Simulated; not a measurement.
Relaxation of CH$_{4}$BClS (8 atoms, charge 0, multiplicity 1), to a largest force component of 0.015 eV/Å in at most 40 steps.

Computed with an electronic-structure code, RKS r2SCAN-D4/6-31G*.

```xyz
8
Properties=species:S:1:pos:R:3
S 0.176 0.849 -1.536
C -0.395 0.186 0.042
B 0.778 -0.634 0.657
Cl 2.428 -0.803 -0.115
H -1.121 1.498 -1.774
H -1.264 -0.462 -0.118
H -0.649 1.009 0.740
H 0.632 -1.213 1.758
```

Where does it end, and by what steps?

The run converged. After 7 steps the energy has fallen by 0.369 eV; S1 moved furthest, 0.15 Å.

```tsv
step	energy less start (eV)	largest force component (eV/Å)	accepted
0	0.0000	2.475	yes
1	-0.2847	0.833	yes
2	-0.3610	0.463	yes
3	-0.3622	0.581	yes
4	-0.3650	0.254	yes
5	-0.3690	0.023	yes
6	-0.3691	0.018	yes
7	-0.3691	0.002	yes
```

```xyz
8
Properties=species:S:1:pos:R:3
S 0.076 0.939 -1.599
C -0.335 0.183 0.011
B 0.805 -0.646 0.680
Cl 2.385 -0.857 -0.043
H -1.125 1.523 -1.795
H -1.202 -0.491 -0.080
H -0.636 0.952 0.741
H 0.617 -1.173 1.738
```

Whether the end is a true minimum wasn't checked by a vibrational analysis.

Time of the run: 43 s on 1 thread of Arm Neoverse V1 (shared host), peak memory 0.16 GiB.
